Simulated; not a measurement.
Worked example: C2H3BrF2 + C2H7Si → C2H3F2 + C2H7BrSi

Species: C2H3BrF2 `FC(F)CBr`, singlet; C2H7Si `CC[SiH2]`, doublet; C2H3F2 `[CH2]C(F)F`, doublet; C2H7BrSi `CC[SiH2]Br`, singlet. A radical takes Br: the energy is the difference in strength between the C–Br bond broken and the Si–Br bond made.

Shapes, held fixed at every level: PBE0-D4/def2-TZVP. Flexible molecules stand in one conformer, not always the lowest. Programs: an electronic-structure code. Electronic energies: no zero-point or thermal term.

At B2PLYP/def2-TZVPP; 1 Eh = 2625.50 kJ/mol:

| species | energy (Eh) |
| --- | --- |
| C2H3BrF2 | -2851.419610 |
| C2H7Si | -369.697845 |
| C2H3F2 | -277.577232 |
| C2H7BrSi | -2943.581326 |

Work out ΔE of the reaction at this level.


1. Products less reactants: (-277.577232) + (-2943.581326) − [(-2851.419610) + (-369.697845)] = -0.041103 Eh = -107.9 kJ/mol.

Other levels give -111.9 (r2SCAN-D4/def2-TZVPP) to -91.4 kJ/mol (PBE-D4/def2-TZVPP). No measured value is set beside it here. Open shells run unrestricted. Relativity is left out for Br. Outer-core shells of Br are correlated in most correlated rows, in sets that cover them unevenly.

Cost: 35 timed runs behind this (inputs of 7 to 11 atoms) needed 2 s to 2.7 min of wall time each (median 4.7 s), on 2 to 4 threads of various AMD EPYC, Arm Neoverse and Intel Xeon processors (where recorded), plus one NVIDIA H100 GPU for one of the runs. Some hosts and some GPUs were shared with other jobs. The program was a development build.
